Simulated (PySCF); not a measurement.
TiCp*F3, C₁₀H₁₅F₃Ti (singlet state).
SMILES: `C[c]12->[Ti+]345([F])([F])([F])<-[c]1(C)[c]->3(C)[c-]->4(C)[c]->52C`

The closed-shell ground state was solved at several levels (PySCF, density fitting, gas phase, non-relativistic). Isolated species at its PBE0-D3(BJ)/def2-SVP geometry, gas phase.

```tsv
level	basis functions	HOMO (eV)	LUMO (eV)	gap (eV)	dipole (D)
B3LYP/pcSseg-1 (pcSseg-2 on Ti)	369	-6.79	-1.82	4.97	4.05
PBE/pcSseg-1 (pcSseg-2 on Ti)	369	-5.90	-2.50	3.40	3.69
PBE0/pcSseg-1 (pcSseg-2 on Ti)	369	-7.01	-1.53	5.48	4.04
```

Task: What might wB97X-D/def2-SVPD (423 basis functions) give for the same quantities?

Result: HOMO -8.78 eV, LUMO 0.16 eV, gap 8.94 eV, dipole 4.32 D.

Task: Over all these levels, which gives the widest orbital gap and which the narrowest?

Result: wB97X-D/def2-SVPD (range-separated hybrid) has the widest, 8.94 eV, and PBE/pcSseg-1 (pcSseg-2 on Ti) (GGA) the narrowest, 3.40 eV. Functional and basis both differ between the two, so the spread mixes both effects.

Task: In the pcSseg-1 (pcSseg-2 on Ti) basis, how does the gap go with the fixed share of exact exchange?

Result: PBE (0 %) 3.40 eV; B3LYP (20 %) 4.97 eV; PBE0 (25 %) 5.48 eV. Each rise in the share widens the gap here.

Task: How far do the dipole and the HOMO energy spread over the levels?

Result: The dipole runs from 3.69 to 4.32 D (mean 4.02 D) and the HOMO from -8.78 to -5.90 eV.

Wall time of the runs with 29 atoms in the input: B3LYP/pcSseg-1 Ti:pcSseg-2 NMR shielding, 5.3 min; PBE/pcSseg-1 Ti:pcSseg-2 NMR shielding, 6.7 min; PBE0/pcSseg-1 Ti:pcSseg-2 NMR shielding, 7.3 min; TDDFT wB97X-D/def2-SVPD, 14 min. They ran on 2 threads of Intel Xeon at 2.5 GHz. This isn't a like-for-like benchmark. The hosts were shared, so the times are rough.
